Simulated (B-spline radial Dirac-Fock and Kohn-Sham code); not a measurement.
# Photoemission from Lr³⁺ at 1450 eV, detector at θ = 45°, φ = 0°

System: the Lr³⁺ ion, 1s2 2s2 2p6 3s2 3p6 3d10 4s2 4p6 4d10 4f14 5s2 5p6 5d10 5f14 6s2 6p6. Model: Dirac-Hartree-Slater photoionisation with a Latter tail; cross sections with all multipoles, angular parameters from the dipole term and its interference with E2. Program: a radial B-spline solver. Thresholds are orbital energies of the model. For linearly polarised light dσ/dΩ = σ/(4π) [1 + β P₂(cos θ) + (δ + γ cos²θ) sin θ cos φ], with θ from the polarisation vector and φ the angle between the beam and the projection of the electron momentum on the plane normal to the polarisation. The dipole factor is 1 + βP₂ and the non-dipole term is the rest of the bracket. Open shells are filled statistically over j.

Input file task.json (cfg lists n, l and occupation; rrms is the nuclear radius in fm):

```json
{"items": [{
  "Z": 103,
  "q": 3,
  "cfg": [[1, 0, 2], [2, 0, 2], [2, 1, 6], [3, 0, 2], [3, 1, 6], [3, 2, 10], [4, 0, 2], [4, 1, 6], [4, 2, 10], [4, 3, 14], [5, 0, 2], [5, 1, 6], [5, 2, 10], [5, 3, 14], [6, 0, 2], [6, 1, 6]],
  "A": 266,
  "rrms": 5.9465,
  "do": "xps",
  "hv": [50.8, 62.2, 85.7, 86.6, 115.0, 124.0, 150, 164.0, 188.0, 197.0, 265.0, 300, 432.0, 474.0, 545.0, 568.0, 800, 1253.6, 1320.0, 1450.0, 1460.0, 1790.0, 2290.0, 2630.0, 2984.4, 5414.7, 6670.0, 9251.7, 12000, 12900.0]
}]}
```

Command: `python xray2_run.py task.json out`

| subshell | threshold (eV) | σ (kb) | β | γ | δ | dipole factor | non-dipole term | dσ/dΩ (kb/sr) |
| --- | --- | --- | --- | --- | --- | --- | --- | --- |
| 4d3/2 | 1213.2 | 174 | -0.20 | -0.09 | 0.242 | 0.951 | +0.140 | 15.1 |
| 4d5/2 | 1133.8 | 284 | 0.27 | 0.11 | 0.194 | 1.067 | +0.176 | 28.1 |
| 4f5/2 | 716.7 | 571 | 0.67 | -0.08 | 0.015 | 1.168 | -0.017 | 52.4 |
| 4f7/2 | 694.0 | 731 | 0.72 | -0.08 | 0.019 | 1.181 | -0.016 | 67.8 |
| 5s | 536.1 | 11.7 | 1.05 | 0.74 | 0.009 | 1.263 | +0.267 | 1.42 |
| 5p1/2 | 451.4 | 8.49 | 0.74 | 0.78 | 0.012 | 1.185 | +0.284 | 0.992 |
| 5p3/2 | 330.2 | 43.8 | 0.95 | 0.38 | 0.019 | 1.238 | +0.150 | 4.83 |
| 5d3/2 | 205.4 | 48.2 | 0.75 | 0.20 | 0.012 | 1.187 | +0.080 | 4.86 |
| 5d5/2 | 187.5 | 72.9 | 1.16 | 0.16 | 0.006 | 1.290 | +0.062 | 7.85 |
| 5f5/2 | 47.39 | 57.6 | 1.01 | -0.01 | 0.027 | 1.252 | +0.016 | 5.81 |
| 5f7/2 | 44.48 | 71.9 | 1.04 | -0.01 | 0.029 | 1.259 | +0.018 | 7.31 |
| 6s | 103.4 | 2.82 | 1.19 | 0.72 | 0.005 | 1.298 | +0.257 | 0.349 |
| 6p1/2 | 76.86 | 1.84 | 1.00 | 0.81 | -0.015 | 1.249 | +0.275 | 0.223 |
| 6p3/2 | 56.87 | 7.14 | 1.07 | 0.37 | 0.005 | 1.268 | +0.133 | 0.796 |

Values without a named source are computed, but for edge energies of neutral atoms, which are taken from tables.
